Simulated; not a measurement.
Neutral radium, 88 electrons, occupied as [Rn] 7s2. Method: Dirac Kohn-Sham, AM05, spin-unpolarised, spherical densities, point nucleus; computed with a radial shooting solver on a logarithmic mesh with Libxc functionals.

Normalised radial functions P(r) = r R(r) (large component), r in bohr:

| r | 5d5/2 |
|---|---|
| 0.0009413 | 0.0000 |
| 0.001105 | 0.0000 |
| 0.001307 | 0.0000 |
| 0.001546 | 0.0000 |
| 0.001829 | 0.0001 |
| 0.002163 | 0.0001 |
| 0.002559 | 0.0002 |
| 0.003027 | 0.0003 |
| 0.003552 | 0.0004 |
| 0.004202 | 0.0007 |
| 0.004971 | 0.0011 |
| 0.00588 | 0.0017 |
| 0.006956 | 0.0027 |
| 0.008228 | 0.0042 |
| 0.009733 | 0.0066 |
| 0.01142 | 0.0101 |
| 0.01351 | 0.0155 |
| 0.01598 | 0.0237 |
| 0.01891 | 0.0357 |
| 0.02237 | 0.0529 |
| 0.02646 | 0.0771 |
| 0.0313 | 0.1099 |
| 0.03673 | 0.1506 |
| 0.04345 | 0.2035 |
| 0.05139 | 0.2652 |
| 0.0608 | 0.3306 |
| 0.07192 | 0.3898 |
| 0.08508 | 0.4274 |
| 0.1006 | 0.4239 |
| 0.1181 | 0.3642 |
| 0.1397 | 0.2298 |
| 0.1653 | 0.0254 |
| 0.1955 | -0.2207 |
| 0.2313 | -0.4536 |
| 0.2736 | -0.6017 |
| 0.3236 | -0.5997 |
| 0.3798 | -0.4291 |
| 0.4492 | -0.0926 |
| 0.5314 | 0.3336 |
| 0.6286 | 0.7442 |
| 0.7436 | 1.0371 |
| 0.8797 | 1.1501 |
| 1.041 | 1.0815 |
| 1.221 | 0.8945 |
| 1.445 | 0.6444 |
| 1.709 | 0.4070 |
| 2.021 | 0.2238 |
| 2.391 | 0.1057 |
| 2.829 | 0.0421 |
| 3.346 | 0.0138 |
| 3.927 | 0.0039 |
| 4.645 | 0.0008 |
| 5.495 | 0.0001 |
| 6.5 | 0.0000 |
| 7.689 | 0.0000 |
| 9.096 | 0.0000 |
| 10.76 | 0.0000 |
| 12.63 | 0.0000 |
| 14.94 | 0.0000 |
| 17.67 | 0.0000 |
| 20.9 | 0.0000 |

5d5/2: eigenvalue -66.521 eV, 2 radial nodes at r = 0.168, 0.467 bohr, <r> = 1.01 bohr, 90 % of the charge inside 1.48 bohr.

The run behind this took 0.22 s of wall time on one thread (processor not recorded).
